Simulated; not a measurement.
Results of a calculation; reference values are marked as such.
Task: Species: the astatine ion At4+. Configuration: [Xe] 4f14 5d9.5 6s2 6p1.5 (fractional occupations, a model configuration). Code: a radial shooting solver on a logarithmic mesh with Libxc functionals. Model: Dirac Kohn-Sham, LDA (Slater exchange, VWN5 correlation), spin-unpolarised, spherical densities, point nucleus; open shells fill j = l - 1/2 first. Some entries of the table are withheld. Estimate them.

| orbital | occ. | eigenvalue (eV) | <r^2> (bohr^2) | <r> (bohr) |
|---|---|---|---|---|
| 1s1/2 | 2 | -95730.70 | 0.0003252 | 0.01529 |
| 2s1/2 | 2 | -17377.08 | 0.004855 | 0.06359 |
| 2p1/2 | 2 | -16714.60 | 0.003397 | (1) |
| 2p3/2 | 4 | -14116.54 | 0.004573 | (2) |
| 3s1/2 | 2 | -4273.060 | 0.03144 | 0.1654 |
| 3p1/2 | 2 | -3972.943 | 0.02846 | 0.1560 |
| 3p3/2 | 4 | -3387.336 | 0.03473 | 0.1729 |
| 3d3/2 | 4 | -2898.206 | 0.02634 | 0.1498 |
| 3d5/2 | 6 | -2775.007 | 0.02803 | 0.1549 |
| 4s1/2 | 2 | -1040.099 | 0.1491 | 0.3632 |
| 4p1/2 | 2 | -908.5545 | 0.1504 | 0.3633 |
| 4p3/2 | 4 | -762.0220 | 0.1806 | 0.3986 |
| 4d3/2 | 4 | (3) | 0.1848 | 0.4001 |
| 4d5/2 | 6 | (4) | 0.1950 | 0.4112 |
| 4f5/2 | 6 | (5) | 0.2042 | 0.4147 |
| 4f7/2 | 8 | (6) | 0.2099 | 0.4206 |
| 5s1/2 | 2 | -230.7922 | 0.6936 | 0.7871 |
| 5p1/2 | 2 | -183.5399 | 0.7779 | 0.8315 |
| 5p3/2 | 4 | -153.2046 | 0.9444 | 0.9163 |
| 5d3/2 | 4 | -85.6678 | 1.341 | 1.084 |
| 5d5/2 | 5.5 | -81.5832 | 1.426 | 1.117 |
| 6s1/2 | 2 | -59.0683 | 3.594 | 1.797 |
| 6p1/2 | 1.5 | -46.5710 | 4.517 | 2.012 |
| 6p3/2 | 0 | -41.7084 | 5.391 | 2.200 |
| 6d3/2 | 0 | -26.1846 | 9.198 | 2.869 |
| 6d5/2 | 0 | -25.6100 | 9.593 | 2.930 |
| 7s1/2 | 0 | -24.5375 | 14.37 | 3.599 |
| 5f5/2 | 0 | -23.4677 | 5.710 | 2.196 |
| 5f7/2 | 0 | -23.2625 | 5.852 | 2.225 |
| 7p1/2 | 0 | -20.3721 | 18.18 | (7) |
| 7p3/2 | 0 | -18.9001 | 20.85 | (8) |

Result: 
(1) 2p1/2 <r> (bohr): 0.05197
(2) 2p3/2 <r> (bohr): 0.06127
(3) 4d3/2 eigenvalue (eV): -548.6875
(4) 4d5/2 eigenvalue (eV): -521.3639
(5) 4f5/2 eigenvalue (eV): -243.0189
(6) 4f7/2 eigenvalue (eV): -236.5141
(7) 7p1/2 <r> (bohr): 4.043
(8) 7p3/2 <r> (bohr): 4.329

Timing: the run behind this took 0.21 s of wall time on one thread (processor not recorded).
